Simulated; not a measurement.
The fermium ion Fm+, 99 electrons, occupied as [Rn] 5f12 7s1 (the NIST ground configuration). Method: non-relativistic Kohn-Sham, LDA (Slater exchange, Perdew-Wang correlation), spin-unpolarised, spherical densities, point nucleus; relativity is left out, which matters for an element this heavy; computed with a radial shooting solver on a logarithmic mesh with Libxc functionals.

Radial electron density D(r) = 4 pi r^2 rho(r):

r (bohr),D(r) (e/bohr)
0.0009565,6.864
0.001122,9.144
0.001317,12.11
0.001546,15.94
0.001828,21.07
0.002146,27.24
0.002518,34.83
0.002955,43.97
0.003468,54.68
0.004069,66.82
0.004814,80.70
0.005649,94.29
0.006629,107.2
0.007779,118.3
0.009129,126.2
0.0108,130.1
0.01267,129.5
0.01487,126.0
0.01745,122.3
0.02048,122.1
0.02423,129.3
0.02843,144.2
0.03336,163.7
0.03915,181.1
0.04595,188.9
0.05435,183.5
0.06378,171.2
0.07485,163.9
0.08784,169.5
0.1031,182.6
0.121,186.6
0.1431,168.9
0.1679,142.2
0.1971,129.3
0.2312,136.8
0.2714,143.5
0.321,124.2
0.3767,86.63
0.4421,57.25
0.5188,49.72
0.6088,52.62
0.7202,49.36
0.8451,38.09
0.9918,26.24
1.164,18.33
1.366,13.56
1.616,9.622
1.896,6.169
2.225,3.400
2.611,1.659
3.064,0.8157
3.596,0.4813
4.253,0.3224
4.991,0.2049
5.858,0.1052
6.874,0.04073
8.067,0.01136
9.542,0.001994
11.2,0.0002485

D(r) has 5 maxima, at r = 0.0114, 0.0467, 0.116, 0.265, 0.629 bohr, and minima at 0.0191, 0.0761, 0.199, 0.511 bohr, inside which lie 1.89, 11.42, 31.30, 62.05 electrons.

Timing: the run behind this took 0.16 s (wall time) on one thread (processor not recorded).
